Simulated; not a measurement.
Reactions of BH$_{6}$NSeSi, SMILES `NB[SiH2][SeH]`.

Gas-phase electronic energies from the program, PBE0-D4/def2-TZVP geometries. CCSD(T)/CBS adds triple-zeta CCSD(T) − MP2 to the extrapolated MP2 energy (def2 sets, frozen cores). This one scheme is used for every species. DFT in def2-TZVPP. For Ge, Se outer-core shells are correlated without core-valence functions, which leaves a few kJ/mol of doubt a bond. Scalar relativity is left out up to krypton. Each species was taken in one conformer, which may not be the lowest. Close contacts that the SMILES don't draw, and that count in the energies: Se···Al 2.70 Å in `[AlH2][CH2][SiH2][SeH]`; Se···B 2.28 Å in `C#CB[SiH2][SeH]`.

```tsv
reaction	CCSD(T)/CBS(def2) (kJ/mol)
`NB[SiH2][SeH]` + `CC` → `CC[SiH2][SeH]` + `BN`	-10
`NB[SiH2][SeH]` + `P[SeH]` → `P[Se][SiH2][SeH]` + `BN`	-82
`NB[SiH2][SeH]` + HCl → `NBCl` + `[SiH3][SeH]`	?
`NB[SiH2][SeH]` + `[CH3][AlH2]` → `[AlH2][CH2][SiH2][SeH]` + `BN`	?
`NB[SiH2][SeH]` + `C#CBO` → `C#CB[SiH2][SeH]` + `NBO`	20
`NB[SiH2][SeH]` + `N[SiH2][SiH3]` → `N[SiH2][SeH]` + `NB[SiH2][SiH3]`	?
`NB[SiH2][SeH]` + `C#CC[SiH3]` → `C#CB[SiH2][SeH]` + `NC[SiH3]`	159
`NB[SiH2][SeH]` + `[SiH3]C[Se][SiH3]` → `NB[Se][SiH3]` + `[SiH3]C[SiH2][SeH]`	-132
`NB[SiH2][SeH]` + `C[NH][AlH][OH]` → `[OH][AlH][SiH2][SeH]` + `CNBN`	-24
`NB[SiH2][SeH]` + `N[SiH2][GeH3]` → `N[BH][GeH3]` + `N[SiH2][SiH2][SeH]`	0
```

(1) Fill in the missing values. (An estimate is asked.)

Largest T1 diagnostic: 0.015, for `C#CBO`.

Results:

(1) The program gave: `NB[SiH2][SeH]` + HCl → `NBCl` + `[SiH3][SeH]`: -100.1 kJ/mol; `NB[SiH2][SeH]` + `[CH3][AlH2]` → `[AlH2][CH2][SiH2][SeH]` + `BN`: -66.4 kJ/mol; `NB[SiH2][SeH]` + `N[SiH2][SiH3]` → `N[SiH2][SeH]` + `NB[SiH2][SiH3]`: -20.1 kJ/mol.

Wall-clock times of runs on species here (2 to 12 atoms): PBE0-D4/def2-TZVPP single point (28 runs), 0.2 to 19 s each; PBE0-D4/def2-TZVP vibrational analysis (21 runs), 1.5 s to 7.7 min each. They ran on 2 to 4 threads of various AMD EPYC, Arm Neoverse and Intel Xeon processors (where recorded). Some hosts were shared, and the program was a development build.
